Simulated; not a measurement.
The numbers below are computed, except where a source is named.
Initial-state core-level shifts of the astatine ion At+ when its valence configuration changes from [Hg] 6p4. Code: a radial shooting solver on a logarithmic mesh with Libxc functionals. Model: Dirac Kohn-Sham, PBE, spin-unpolarised, spherical densities, finite nucleus; open shells fill j = l - 1/2 first; Fermi nuclear charge, rms radius 5.5391 fm. Shifts are changes of the shell-averaged eigenvalues in eV (positive: less bound); the change of the density at the nucleus, which sets a Mossbauer isomer shift, is in e/bohr^3, on a base of 3.504e+06.

| valence | 1s | 2s | 2p | 3p | density at nucleus |
|---|---|---|---|---|---|
| [Xe] 4f13 5d10 6s2 6p5 | -22.938 | -24.799 | -24.579 | -27.152 | +438.2 |
| [Xe] 4f14 5d9 6s2 6p5 | -6.991 | -7.293 | -7.280 | -7.151 | +126.0 |
| [Xe] 4f14 5d10 6s1 6p5 | -2.078 | -2.009 | -2.005 | -2.016 | -462.7 |
| [Xe] 4f14 5d10 6s1.5 6p4.5 | -1.047 | -1.013 | -1.011 | -1.017 | -228.2 |

Cost: 5 timed runs behind this took 0.18 to 0.19 s of wall time each (median 0.18 s), on one thread (processor not recorded).
